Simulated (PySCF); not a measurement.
Job file and geometry (Å, from GFN2-xTB) of an NMR shielding run on SMILES C=C(C)[Se][Si@@H](Cl)[SiH2][SiH3], C3H11ClSeSi3, GIAO PBE0/pcSseg-1 NMR shielding, non-relativistic, gas phase in PySCF 2.14.0, density-fitted response routines; density fitting, a coarse starting grid and PySCF grid level 2 are the driver's defaults:

```
$ OMP_NUM_THREADS=1 python probes_run.py task.json out

{"job": {"kind": "nmr", "xc": "PBE0", "basis": "pcSseg-1"}, "charge": 0, "multiplicity": 1}
C      1.684099     1.687889     0.073866
C      1.776499     0.440486     0.500844
C      2.595898    -0.625676    -0.145377
Se     0.853295    -0.084017     2.128141
Si    -0.583088    -1.601478     1.149180
Cl    -2.036814    -1.874303     2.549374
Si    -1.533310    -0.722048    -0.796337
Si    -2.756273     1.227501    -0.464283
H      1.089264     2.422274     0.589849
H      2.209414     2.020180    -0.807146
H      3.119112    -0.232695    -1.014394
H      3.327750    -1.011054     0.564249
H      1.963677    -1.457039    -0.457957
H      0.140558    -2.880730     1.139916
H     -2.323193    -1.809539    -1.393734
H     -0.431289    -0.526185    -1.753333
H     -1.902035     2.299675     0.050179
H     -3.360236     1.710714    -1.708705
H     -3.843133     1.025295     0.494919
```

Q: Write the output of this run.

A: 
```
coarse grid: 75616 points
cycle   1  E = -3849.8896008600  dE = -4.946e-01  |g| = 7.556e-01  |ddm| = 4.167e+00
cycle   2  E = -3849.8779963997  dE =  1.160e-02  |g| = 5.754e-01  |ddm| = 9.892e-01
cycle   3  E = -3849.9342722422  dE = -5.628e-02  |g| = 1.848e-01  |ddm| = 7.473e-01
cycle   4  E = -3849.9433533387  dE = -9.081e-03  |g| = 5.755e-02  |ddm| = 2.510e-01
cycle   5  E = -3849.9440657354  dE = -7.124e-04  |g| = 1.764e-02  |ddm| = 6.039e-02
cycle   6  E = -3849.9441474321  dE = -8.170e-05  |g| = 3.355e-03  |ddm| = 2.033e-02
cycle   7  E = -3849.9441502866  dE = -2.855e-06  |g| = 1.024e-03  |ddm| = 4.649e-03
final grid: 153320 points
cycle   8  E = -3849.9441819745  dE =  2.194e-08  |g| = 1.193e-03  |ddm| = 3.640e-03
cycle   9  E = -3849.9441817425  dE =  2.321e-07  |g| = 1.513e-03  |ddm| = 3.201e-03
cycle  10  E = -3849.9441823466  dE = -6.042e-07  |g| = 1.535e-04  |ddm| = 1.819e-03
cycle  11  E = -3849.9441823526  dE = -6.042e-09  |g| = 3.135e-05  |ddm| = 1.620e-04
cycle  12  E = -3849.9441823528  dE = -1.946e-10  |g| = 8.315e-06  |ddm| = 3.298e-05
converged SCF energy = -3849.9441823528

GIAO shielding tensors (ppm)
atom      isotropic    diamagn.    paramagn.     s11        s22        s33       span
  0 C       53.438     254.686    -201.249    -56.277     80.773    135.817    192.094
  1 C       35.527     262.192    -226.665    -70.763     40.519    136.824    207.587
  2 C      152.220     246.245     -94.024    133.389    138.891    184.382     50.993
  3 Se    1681.571    3002.051   -1320.481   1260.410   1419.469   2364.834   1104.424
  4 Si     327.853     877.346    -549.492    283.207    344.682    355.671     72.465
  5 Cl     992.812    1148.112    -155.300    941.992    976.979   1059.463    117.471
  6 Si     470.610     881.967    -411.357    448.229    474.544    489.055     40.826
  7 Si     465.678     880.314    -414.636    458.022    464.466    474.546     16.525
  8 H       25.823      32.716      -6.893     21.071     24.815     31.583     10.512
  9 H       25.781      31.639      -5.858     21.720     25.206     30.418      8.698
 10 H       29.563      29.591      -0.027     25.514     26.944     36.232     10.718
 11 H       29.188      27.916       1.272     24.910     27.798     34.856      9.946
 12 H       29.835      30.960      -1.125     25.443     30.871     33.191      7.748
 13 H       24.759      28.226      -3.467     20.386     23.941     29.949      9.564
 14 H       28.285      29.567      -1.281     24.472     25.598     34.786     10.315
 15 H       28.168      31.692      -3.524     23.680     27.757     33.067      9.387
 16 H       28.056      30.239      -2.182     23.714     27.823     32.632      8.918
 17 H       28.130      28.715      -0.584     24.543     25.158     34.691     10.148
 18 H       28.031      28.897      -0.866     23.939     26.787     33.366      9.428
```

Relativistic effects, spin–orbit coupling among them, are left out; they matter for Se and for the light atoms bonded to it.

Size and cost of the density-fitted run: 243 basis functions, 120 s wall time on 1 thread of an Arm Neoverse N1, shared host; peak memory 1.1 GiB.
